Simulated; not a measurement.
`C[SiH](Cl)B[SiH3]` + `O[SiH2][SiH3]` → `[SiH3]O[SiH2][SiH3]` + `B[SiH](C)Cl` at 700 K and 1 bar (cleavage of the Si–B bond).

Computed with an electronic-structure code on PBE0-D4/def2-TZVP structures; ΔE is electronic, products minus reactants. CCSD(T)/CBS adds triple-zeta CCSD(T) − MP2 to the extrapolated MP2 energy (def2 sets, frozen cores). One conformer a species, not always the lowest.

```tsv
species	CCSD(T)/CBS energy (Eh)	H − E (kJ/mol)	S (J/(mol·K))
`C[SiH](Cl)B[SiH3]`	-1105.61576	321.5	563.3
`O[SiH2][SiH3]`	-656.96789	215.7	426.7
`[SiH3]O[SiH2][SiH3]`	-947.28799	281.5	535.7
`B[SiH](C)Cl`	-815.33808	252.3	456.1
```

H − E and S are ideal-gas, rigid-rotor, harmonic terms from PBE0-D4/def2-TZVP, for one conformer and one mirror image of each species. 1 Eh = 2625.50 kJ/mol, R = 8.31446 J/(mol·K).

Question: By hand: ΔE, ΔH, ΔS and ΔG.

Answer: ΔE = (-947.28799) + (-815.33808) − (-1105.61576) − (-656.96789) = -0.04242 Eh = -111.4 kJ/mol. Δ(H − E) = 281.5 + 252.3 − 321.5 − 215.7 = -3.4, so ΔH = -114.8 kJ/mol. ΔS = 535.7 + 456.1 − 563.3 − 426.7 = 1.8 J/(mol·K). ΔG = -114.8 − 700 × (1.8)/1000 = -116.1 kJ/mol.

Question: By hand: the equilibrium constant, and the temperature at which ΔG would vanish if ΔH and ΔS stayed fixed.

Answer: log₁₀ K = −ΔG/(RT ln 10) = 8.7. ΔH and −TΔS have one sign here, so there is no such temperature. One of them is within its doubt of zero, so this could turn.

The number of gas molecules stays the same, so ΔS is small and ΔH decides. A doubt of 5 kJ/mol in ΔE shifts log₁₀ K by 0.4 here. Other conformers and mirror images would add mixing entropy, several J/(mol·K) or more a flexible species. Modes under 60 cm⁻¹, often nearly free rotors, make the harmonic entropy too high. These are equilibria of isolated gas molecules and say nothing of rates. Largest T1 diagnostic: 0.012 (customary marks: 0.02 for closed shells, 0.045 for open ones).

Wall-clock times of runs on species here (9 to 13 atoms): PBE0-D4/def2-TZVP relaxation (4 runs), 21 s to 3.1 min each; PBE0-D4/def2-TZVP vibrational analysis (4 runs), 80 s to 4 min each. They ran on 2 to 4 threads of various AMD EPYC and Arm Neoverse processors (where recorded). Some hosts were shared, and the program was a development build.
